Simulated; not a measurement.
Consider the ligand exchange at a B–C bond: `FCBCl` + `C[SeH]` → `C[Se]BCl` + fluoromethane.

Isolated molecules relaxed with PBE0-D4/def2-TZVP; ΔE leaves out vibrations. CCSD(T)/CBS is the MP2 limit (def2-TZVPP, def2-QZVPP) plus CCSD(T) − MP2 in def2-TZVPP, frozen cores. This one scheme is used for every species. DFT in def2-TZVPP. B3LYP here is the variant with VWN-RPA as its local correlation; programs differ in this. HSE06 is defined as in plane-wave codes. For Se outer-core shells are correlated without core-valence functions, which leaves a few kJ/mol of doubt a bond. Scalar relativity is left out up to krypton. Each species was taken in one conformer, which may not be the lowest.

```tsv
level	ΔE (kcal/mol)	difference from CCSD(T)/CBS
LDA (SPW92)	-18.9	1.7
revPBE-D4	-20.3	0.3
r2SCAN-D4	-19.8	0.8
B97M-V	-18.8	1.8
PBE0-D4	-19.7	0.9
r2SCANh-D4	-19.7	0.9
r2SCAN0-D4	-19.5	1.1
HSE06-D4	-19.8	0.8
BHLYP-D4	-18.6	2.0
CAM-B3LYP-D4	-17.5	3.1
ωB97X-V	-18.0	2.6
B2PLYP	-19.5	1.1
PBE-QIDH	-20.3	0.3
PBE	-19.7	0.9
revPBE	-19.7	0.9
BLYP	-18.3	2.3
r2SCAN	-19.7	0.9
PBE0	-19.3	1.3
B3LYP	-18.1	2.5
r2SCANh	-19.6	1.0
r2SCAN0	-19.4	1.2
HSE06	-19.3	1.3
BHLYP	-17.5	3.1
CAM-B3LYP	-17.0	3.6
LC-ωPBE	-17.7	2.9
RPA@PBE/def2-TZVPP	-20.2	0.4
HF/def2-SVP	-15.7	4.9
MP2/def2-SVP	-20.3	0.3
CCSD/def2-SVP	-18.1	2.5
CCSD(T)/def2-SVP	-18.9	1.7
HF/def2-TZVPP	-16.4	4.2
MP2/def2-TZVPP	-22.0	-1.4
SCS-MP2/def2-TZVPP	-20.7	-0.1
CCSD/def2-TZVPP	-19.2	1.4
CCSD(T)/def2-TZVPP	-20.1	0.5
HF/def2-QZVPP	-16.3	4.3
SCS-MP2/def2-QZVPP	-20.9	-0.3
HF/CBS(def2)	-16.3	4.3
MP2/CBS(def2)	-22.4	-1.8
CCSD/CBS(def2)	-19.6	1.0
CCSD(T)/CBS	-20.6	0
```

Largest T1 diagnostic among the species: 0.012.

Leaving LDA and LC-ωPBE aside and taking each functional with its dispersion term where it has one, the values spread over 2.8 kcal/mol, from PBE-QIDH to CAM-B3LYP-D4. In def2-TZVPP, CCSD(T) changes the Hartree–Fock value by −3.7 kcal/mol (the triples alone add −1.0 kcal/mol) and MP2 changes it by −5.6 kcal/mol.

CCSD(T)/CBS has its own doubt, a few kJ/mol and more with outer-core shells, so smaller differences from it don't rank the levels.

Wall times of runs on species here (5 to 8 atoms): HSE06-D4/def2-TZVPP single point, 0.65 s on 2 threads; PBE0-D4/def2-TZVPP single point (4 runs), 0.55 to 2.4 s each on 2 to 4 threads; CAM-B3LYP-D4/def2-TZVPP single point (4 runs), 0.65 to 2.6 s each on 2 to 4 threads; r2SCAN-D4/def2-TZVPP single point (4 runs), 1.4 to 4 s each on 2 to 4 threads; MP2/def2-QZVPP single point (3 runs), 9.5 to 14 s each on 2 to 4 threads; PBE0-D4/def2-TZVP vibrational analysis (4 runs), 7.5 to 91 s each on 2 to 4 threads. The processor was Arm Neoverse V1 (where recorded). Some hosts were shared, and the program was a development build.
